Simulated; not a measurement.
Values are calculated unless marked as measured or tabulated.
Species: the thallium ion Tl3+. Configuration: [Xe] 4f14 5d10.

Code: a radial shooting solver on a logarithmic mesh with Libxc functionals. Model: Dirac Kohn-Sham, BP86, spin-unpolarised, spherical densities, finite nucleus; Fermi nuclear charge, rms radius 5.4759 fm.

Energy parts (eV):
total: -551949.27
kinetic: 639004.70
electron-nucleus: -1391862.77
Hartree: 211340.96
exchange-correlation: -10432.16

Orbitals (lengths in bohr, moments of r in powers of bohr; r(max) is where P^2 peaks):
| orbital | occ. | eigenvalue (eV) | <r> | <r^4> | r(max) | <r^2> | small-component weight |
|---|---|---|---|---|---|---|---|
| 1s1/2 | 2 | -85472.39 | 0.01632 | 3.761e-07 | 0.01003 | 0.0003690 | 9.51e-02 |
| 2s1/2 | 2 | -15230.39 | 0.06807 | 0.00005418 | 0.05836 | 0.005550 | 2.19e-02 |
| 2p1/2 | 2 | -14627.15 | 0.05588 | 0.00003199 | 0.04279 | 0.003911 | 2.20e-02 |
| 2p3/2 | 4 | -12560.99 | 0.06468 | 0.00005092 | 0.05039 | 0.005094 | 1.94e-02 |
| 3s1/2 | 2 | -3657.528 | 0.1770 | 0.001960 | 0.1642 | 0.03598 | 7.35e-03 |
| 3p1/2 | 2 | -3384.015 | 0.1674 | 0.001701 | 0.1530 | 0.03272 | 7.30e-03 |
| 3p3/2 | 4 | -2924.719 | 0.1835 | 0.002394 | 0.1684 | 0.03908 | 6.55e-03 |
| 3d3/2 | 4 | -2471.026 | 0.1595 | 0.001575 | 0.1309 | 0.02987 | 6.44e-03 |
| 3d5/2 | 6 | -2372.943 | 0.1644 | 0.001745 | 0.1351 | 0.03159 | 6.24e-03 |
| 4s1/2 | 2 | -839.1222 | 0.3915 | 0.04332 | 0.3694 | 0.1732 | 2.52e-03 |
| 4p1/2 | 2 | -721.0180 | 0.3931 | 0.04585 | 0.3671 | 0.1760 | 2.42e-03 |
| 4p3/2 | 4 | -609.3506 | 0.4274 | 0.06370 | 0.3985 | 0.2077 | 2.13e-03 |
| 4d3/2 | 4 | -416.0517 | 0.4333 | 0.07443 | 0.3903 | 0.2170 | 1.93e-03 |
| 4d5/2 | 6 | -395.2176 | 0.4444 | 0.08213 | 0.3998 | 0.2281 | 1.86e-03 |
| 4f5/2 | 6 | -145.7830 | 0.4644 | 0.1336 | 0.3557 | 0.2593 | 1.49e-03 |
| 4f7/2 | 8 | -141.1825 | 0.4710 | 0.1414 | 0.3602 | 0.2666 | 1.46e-03 |
| 5s1/2 | 2 | -160.0410 | 0.8779 | 1.078 | 0.8089 | 0.8641 | 6.62e-04 |
| 5p1/2 | 2 | -120.3649 | 0.9411 | 1.485 | 0.8501 | 0.9993 | 5.75e-04 |
| 5p3/2 | 4 | -100.1096 | 1.034 | 2.180 | 0.9283 | 1.207 | 4.85e-04 |
| 5d3/2 | 4 | -45.7876 | 1.315 | 6.677 | 1.093 | 2.000 | 3.00e-04 |
| 5d5/2 | 6 | -43.4787 | 1.359 | 7.641 | 1.126 | 2.137 | 2.82e-04 |
| 6s1/2 | 0 | -35.0224 | 2.163 | 39.53 | 1.948 | 5.223 | 1.18e-04 |
| 6p1/2 | 0 | -26.1894 | 2.502 | 72.73 | 2.222 | 7.015 | 8.84e-05 |
| 6p3/2 | 0 | -23.6569 | 2.727 | 101.9 | 2.430 | 8.329 | 7.64e-05 |

The highest occupied level is 5d5/2 at -43.479 eV. The density falls to 0.001 e/bohr^3 at r = 3.20 bohr. The electron density at the nucleus is 2.524e+06 e/bohr^3. Summed over all electrons, <r^2> = 37.48 bohr^2, which gives a Langevin (diamagnetic) susceptibility term of -29.7 x 10^-6 cm^3/mol. For comparison, the ionisation energy in NIST's Atomic Spectra Database is 51.14 eV (measured). In exact Kohn-Sham theory the highest level is minus the ionisation energy, but local and semilocal functionals leave it too shallow, through self-interaction and a potential that decays too fast; potentials with the right tail come closer.

Time and hardware: the calculation behind this took 0.22 s of wall time on one thread (processor not recorded).
